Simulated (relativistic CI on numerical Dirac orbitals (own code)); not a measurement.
Line list: Electric-dipole lines, At³⁰⁺

These numbers are calculated, not measured: Dirac-Coulomb-Breit CI, orbitals from a KLI potential per configuration, QED by a radiative potential, unscaled Slater integrals (own radial code, finite nucleus).

CI space (outside the closed core [Ar] 3d10 4d10): 4s²4p⁶4f⁹, 4s²4p⁶4f⁸5s, 4s²4p⁶4f⁷5s², 4s²4p⁵4f¹⁰, 4s4p⁶4f¹⁰, 4s²4p⁶4f⁸6s, 4p⁶4f¹¹. Levels of other configurations are missing.

```csv
λ vac (nm),Lower,Upper,A (s⁻¹),E lower (eV),E upper (eV)
8.2820,4s²4p⁶4f⁹ ⁴F°9/2 [2],4s²4p⁶4f⁸5s ⁸F9/2 [200],5.05e-01,3.403,153.105
8.5308,4s²4p⁶4f⁹ ⁶H°13/2 [4],4s²4p⁶4f⁸5s ⁸F13/2 [199],3.25e-02,5.289,150.626
8.5534,4s²4p⁶4f⁹ ⁶F°7/2 [9],4s²4p⁶4f⁸5s ⁸F9/2 [200],1.49e-02,8.152,153.105
8.5790,4s²4p⁶4f⁹ ⁶H°7/2 [10],4s²4p⁶4f⁸5s ⁸F9/2 [200],2.23e-02,8.584,153.105
8.6514,4s²4p⁶4f⁹ ⁶F°11/2 [6],4s²4p⁶4f⁸5s ⁸F13/2 [199],3.16e-01,7.315,150.626
9.0039,4s²4p⁶4f⁹ ⁶H°11/2 [19],4s²4p⁶4f⁸5s ⁸F13/2 [199],7.84e-03,12.926,150.626
9.0054,4s²4p⁶4f⁹ ⁴G°7/2 [27],4s²4p⁶4f⁸5s ⁸F9/2 [200],1.59e-02,15.428,153.105
9.1943,4s²4p⁶4f⁹ ⁶P°7/2 [43],4s²4p⁶4f⁸5s ⁸F9/2 [200],3.44e-01,18.256,153.105
9.2212,4s²4p⁶4f⁹ ⁴H°11/2 [31],4s²4p⁶4f⁸5s ⁸F13/2 [199],2.08e-03,16.171,150.626
9.2294,4s²4p⁶4f⁹ ⁴G°9/2 [44],4s²4p⁶4f⁸5s ⁸F9/2 [200],1.24e-02,18.769,153.105
9.3788,4s²4p⁶4f⁹ ⁴F°7/2 [55],4s²4p⁶4f⁸5s ⁸F9/2 [200],3.29e-02,20.909,153.105
9.5347,4s²4p⁶4f⁹ ²I°11/2 [53],4s²4p⁶4f⁸5s ⁸F13/2 [199],6.10e-03,20.592,150.626
9.5626,4s²4p⁶4f⁹ ⁴I°11/2 [70],4s²4p⁶4f⁸5s ⁸F9/2 [200],1.49e-03,23.449,153.105
9.5630,4s²4p⁶4f⁹ ⁴G°7/2 [71],4s²4p⁶4f⁸5s ⁸F9/2 [200],7.18e-02,23.455,153.105
9.7257,4s²4p⁶4f⁹ ⁴H°9/2 [85],4s²4p⁶4f⁸5s ⁸F9/2 [200],2.88e-02,25.625,153.105
9.8262,4s²4p⁶4f⁹ ⁴D°7/2 [94],4s²4p⁶4f⁸5s ⁸F9/2 [200],2.60e-02,26.929,153.105
9.8703,4s²4p⁶4f⁹ ²K°13/2 [78],4s²4p⁶4f⁸5s ⁸F13/2 [199],1.90e-02,25.013,150.626
9.9791,4s²4p⁶4f⁹ ⁴H°9/2 [106],4s²4p⁶4f⁸5s ⁸F9/2 [200],1.93e-02,28.862,153.105
10.060,4s²4p⁶4f⁹ ²H°11/2 [96],4s²4p⁶4f⁸5s ⁸F13/2 [199],2.34e-03,27.387,150.626
10.090,4s²4p⁶4f⁹ ²G°7/2 [113],4s²4p⁶4f⁸5s ⁸F9/2 [200],2.78e-03,30.223,153.105
10.240,4s²4p⁶4f⁹ ⁴H°9/2 [123],4s²4p⁶4f⁸5s ⁸F9/2 [200],5.03e-03,32.024,153.105
10.296,4s²4p⁶4f⁹ ²G°9/2 [129],4s²4p⁶4f⁸5s ⁸F9/2 [200],1.05e-02,32.690,153.105
10.462,4s²4p⁶4f⁹ ²H°11/2 [124],4s²4p⁶4f⁸5s ⁸F13/2 [199],9.40e-04,32.113,150.626
10.559,4s²4p⁶4f⁹ ⁴F°9/2 [144],4s²4p⁶4f⁸5s ⁸F9/2 [200],2.28e-02,35.685,153.105
10.774,4s²4p⁶4f⁹ ²H°9/2 [155],4s²4p⁶4f⁸5s ⁸F9/2 [200],3.54e-03,38.028,153.105
10.917,4s²4p⁶4f⁹ ⁴F°7/2 [159],4s²4p⁶4f⁸5s ⁸F9/2 [200],3.29e-03,39.532,153.105
10.935,4s²4p⁶4f⁹ ⁴I°9/2 [161],4s²4p⁶4f⁸5s ⁸F9/2 [200],1.94e-03,39.723,153.105
11.316,4s²4p⁶4f⁹ ⁴G°11/2 [175],4s²4p⁶4f⁸5s ⁸F9/2 [200],2.23e-03,43.540,153.105
11.536,4s²4p⁶4f⁹ ²I°13/2 [172],4s²4p⁶4f⁸5s ⁸F13/2 [199],7.21e-04,43.151,150.626
12.803,4s²4p⁶4f⁹ ²H°9/2 [194],4s²4p⁶4f⁸5s ⁸F9/2 [200],6.37e-04,56.268,153.105
```

Terms are leading LS components. Brackets give the number of a level in order of energy, since labels repeat. The list gives strong lines, with weight on those to low levels, without lines whose two gauges differ by over a factor of 2.5, among the lowest 200 of 2537 levels, so that lines to higher ones, which can be the strongest, are missing. Levels whose partners in the same complex of configurations lie outside the list can be far off, and so can their lines. Rates are taken at the computed energies, electric ones in the length gauge.

At this charge energies of transitions that change n are usually good to better than 1 %, and those within a shell (Δn = 0) to a few per cent. Terms inside the open d or f shell come out 10 to 20 % too wide with unscaled integrals.

LS names give the leading component of a level, which can be under half, so a name can repeat, a term be missing and a line seem to break the LS rules.

Timing: the calculation behind this took 0.96 s (wall time) on one thread (processor not recorded).
